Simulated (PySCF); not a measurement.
Members of one series of related molecules.

All values: B3LYP/def2-SVPD (PySCF) at GFN2-xTB geometries, gas phase, one conformer each. Core orbitals are frozen in the response; Δα² is half the sum of the squared differences of the principal polarisabilities.

Question: Rank by mean static polarisability, highest first.
A. `C=CS[SiH2]SC`
B. `C#CCS[SiH2]SC=C`
C. `C=CS[SiH2]SCC#N`

Answer: B (18.74 Å³), C (17.78 Å³), A (16.37 Å³).

Question: Rank by HOMO–LUMO gap, highest first.
A. `C#CCS[SiH2]SC=C`
B. `C=CS[SiH2]SCC#N`
C. `C=CS[SiH2]SC`

Answer: C (5.89 eV), A (5.75 eV), B (5.53 eV).

Question: Rank by dipole moment, lowest first.
A. `[CH:1]#[C:2][CH2:3][S:4][SiH2:5][S:6][CH:7]=[CH2:8]` with C2–C3–S4–Si5 -58°, C3–S4–Si5–S6 -43°, S4–Si5–S6–C7 -179°, Si5–S6–C7–C8 3°
B. `[CH2:1]=[CH:2][S:3][SiH2:4][S:5][CH3:6]` with C1–C2–S3–Si4 -173°, C2–S3–Si4–S5 178°, S3–Si4–S5–C6 -179°
C. `[CH2:1]=[CH:2][S:3][SiH2:4][S:5][CH2:6][C:7]#[N:8]` with C1–C2–S3–Si4 1°, C2–S3–Si4–S5 179°, S3–Si4–S5–C6 163°, Si4–S5–C6–C7 50°

Answer: A (1.16 D), C (2.29 D), B (2.45 D).

All values together:

```json
{"SMILES": "C=CS[SiH2]SC", "change": "parent", "formula": "C3H8S2Si", "μ (D)": "2.45", "HOMO (eV)": "-6.41", "LUMO (eV)": "-0.52", "α (Å³)": "16.37", "Δα (Å³)": "11.26", "electrons": "72", "α per electron (Å³)": "0.227"}
{"SMILES": "C=CS[SiH2]SCC", "change": "H on C replaced by CH3", "formula": "C4H10S2Si", "μ (D)": "1.27", "HOMO (eV)": "-6.48", "LUMO (eV)": "-0.50", "α (Å³)": "17.67", "Δα (Å³)": "7.78", "electrons": "80", "α per electron (Å³)": "0.221"}
{"SMILES": "C=CS[SiH2]SCC#N", "change": "H on C replaced by CN", "formula": "C4H7NS2Si", "μ (D)": "2.29", "HOMO (eV)": "-6.68", "LUMO (eV)": "-1.16", "α (Å³)": "17.78", "Δα (Å³)": "8.29", "electrons": "84", "α per electron (Å³)": "0.212"}
{"SMILES": "C#CCS[SiH2]SC=C", "change": "H on C replaced by ethynyl", "formula": "C5H8S2Si", "μ (D)": "1.16", "HOMO (eV)": "-6.47", "LUMO (eV)": "-0.72", "α (Å³)": "18.74", "Δα (Å³)": "5.65", "electrons": "84", "α per electron (Å³)": "0.223"}
```

Conformers: `[CH2:1]=[CH:2][S:3][SiH2:4][S:5][CH3:6]` with C1–C2–S3–Si4 -173°, C2–S3–Si4–S5 178°, S3–Si4–S5–C6 -179°; `[CH2:1]=[CH:2][S:3][SiH2:4][S:5][CH2:6][CH3:7]` with C1–C2–S3–Si4 -1°, C2–S3–Si4–S5 177°, S3–Si4–S5–C6 34°, Si4–S5–C6–C7 69°; `[CH2:1]=[CH:2][S:3][SiH2:4][S:5][CH2:6][C:7]#[N:8]` with C1–C2–S3–Si4 1°, C2–S3–Si4–S5 179°, S3–Si4–S5–C6 163°, Si4–S5–C6–C7 50°; `[CH:1]#[C:2][CH2:3][S:4][SiH2:5][S:6][CH:7]=[CH2:8]` with C2–C3–S4–Si5 -58°, C3–S4–Si5–S6 -43°, S4–Si5–S6–C7 -179°, Si5–S6–C7–C8 3°.

Q: Give the shifts from the parent, `C=CS[SiH2]SC`.

A: 
```csv
SMILES,change in μ (D),change in HOMO (eV),change in LUMO (eV),change in mean α (Å³)
C=CS[SiH2]SCC,-1.18,-0.07,+0.02,+1.30
C=CS[SiH2]SCC#N,-0.16,-0.27,-0.64,+1.41
C#CCS[SiH2]SC=C,-1.29,-0.06,-0.20,+2.37
```

Time and hardware: 4 timed runs behind this (TDDFT B3LYP/def2-SVPD; inputs of 14 to 17 atoms) took 56 s to 2.5 min of wall time each, on one thread of various Arm Neoverse and Intel Xeon processors. The hosts were shared, so the times are rough.
